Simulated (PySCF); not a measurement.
A PySCF script (with the pyscf-properties extension) for the NMR shieldings of SMILES C[C@@H](Br)[C@H]1BCCCC1, C7H14BBr, on a GFN2-xTB geometry:

```python
import basis_set_exchange as bse
import numpy as np
from pyscf import gto, dft
from pyscf.prop import nmr

atoms = """
C     2.949882    0.393100    0.426786
C     1.918594   -0.323315   -0.424178
Br    1.826679   -2.214899    0.152584
C     0.507930    0.270625   -0.394249
B    -0.486484   -0.532974   -1.337486
C    -2.003593   -0.641244   -0.963742
C    -2.327088   -0.379885    0.510988
C    -1.506478    0.786509    1.051609
C    -0.015480    0.459861    1.037404
H     3.012486    1.436900    0.120568
H     3.930437   -0.062969    0.300937
H     2.690833    0.351743    1.482201
H     2.266288   -0.386549   -1.458399
H     0.601095    1.272141   -0.845099
H    -0.092596   -0.966087   -2.353652
H    -2.446225   -1.590191   -1.274805
H    -2.509688    0.118823   -1.572641
H    -3.393029   -0.173495    0.634774
H    -2.095009   -1.275306    1.091910
H    -1.692977    1.677723    0.446925
H    -1.814060    1.007694    2.075910
H     0.531620    1.260980    1.540663
H     0.142110   -0.462200    1.602532
"""
names = dict.fromkeys(["C", "Br", "B", "H"], "pcSseg-1")
basis = {el: gto.basis.parse(bse.get_basis(n, elements=[el], fmt="nwchem")) for el, n in names.items()}
mol = gto.M(atom=atoms, basis=basis, charge=0, verbose=0)
mf = dft.RKS(mol, xc="PBE0")
mf.grids.level = 2
mf.grids.alignment = dft.numint.BLKSIZE   # the property module wants whole blocks of grid points
mf.conv_tol = 1e-9
mf.kernel()

calc = nmr.RKS(mf)   # GIAO
C = mf.mo_coeff
Co = C[:, mf.mo_occ > 0]
resp = mf.gen_response(singlet=True, hermi=2)
def vind(x):   # induced exchange potential for any number of trial vectors
    d = np.einsum("pi,xij,qj->xpq", C, 2 * x.reshape(-1, C.shape[1], Co.shape[1]), Co, optimize=True)
    return np.einsum("xpq,pi,qj->xij", resp(d - d.transpose(0, 2, 1)), C, Co, optimize=True).ravel()
mo1, _ = nmr.rhf.solve_mo1(calc, with_cphf=vind)
sigma = calc.kernel(mo1)
for i, s in enumerate(sigma):   # ppm
    w = np.linalg.eigvalsh((s + s.T) / 2)
    print("%2d %-2s iso %8.1f  s11 %8.1f  s22 %8.1f  s33 %8.1f" % (i, mol.atom_pure_symbol(i), w.mean(), *w))
```

Task: Give the expected output.

Result: 
```
 0 C  iso    158.4  s11    132.3  s22    155.8  s33    187.2
 1 C  iso    117.6  s11     88.1  s22    117.4  s33    147.4
 2 Br iso   2148.7  s11   1484.7  s22   1985.0  s33   2976.5
 3 C  iso    137.5  s11    108.9  s22    130.0  s33    173.6
 4 B  iso     13.7  s11    -62.5  s22    -14.2  s33    117.9
 5 C  iso    156.2  s11    132.6  s22    155.6  s33    180.4
 6 C  iso    159.9  s11    149.6  s22    159.4  s33    170.7
 7 C  iso    156.7  s11    152.9  s22    157.5  s33    159.7
 8 C  iso    159.7  s11    147.7  s22    159.5  s33    171.8
 9 H  iso     30.5  s11     25.7  s22     27.4  s33     38.4
10 H  iso     29.9  s11     25.0  s22     28.3  s33     36.5
11 H  iso     29.7  s11     26.1  s22     29.4  s33     33.7
12 H  iso     26.6  s11     22.3  s22     25.3  s33     32.4
13 H  iso     30.4  s11     24.9  s22     30.6  s33     35.8
14 H  iso     23.8  s11     17.2  s22     25.2  s33     29.1
15 H  iso     29.6  s11     25.4  s22     27.7  s33     35.6
16 H  iso     30.8  s11     26.0  s22     29.0  s33     37.4
17 H  iso     29.8  s11     24.3  s22     28.1  s33     37.0
18 H  iso     30.3  s11     27.4  s22     28.6  s33     34.9
19 H  iso     30.5  s11     26.1  s22     29.1  s33     36.3
20 H  iso     29.7  s11     24.4  s22     28.2  s33     36.5
21 H  iso     29.6  s11     23.2  s22     30.7  s33     35.0
22 H  iso     29.6  s11     24.8  s22     30.1  s33     33.8
```

These numbers come from an equivalent density-fitted implementation of the same equations, which agrees with the script to about 0.01 ppm for H and up to a few tenths of a ppm for heavy atoms, so last digits may differ.

Relativistic effects, spin–orbit coupling among them, are left out; they matter for Br and for the light atoms bonded to it.

Size and cost of the density-fitted run: 247 basis functions, 67 s wall time on 1 thread of an Arm Neoverse V2, shared host; peak memory 1.1 GiB.
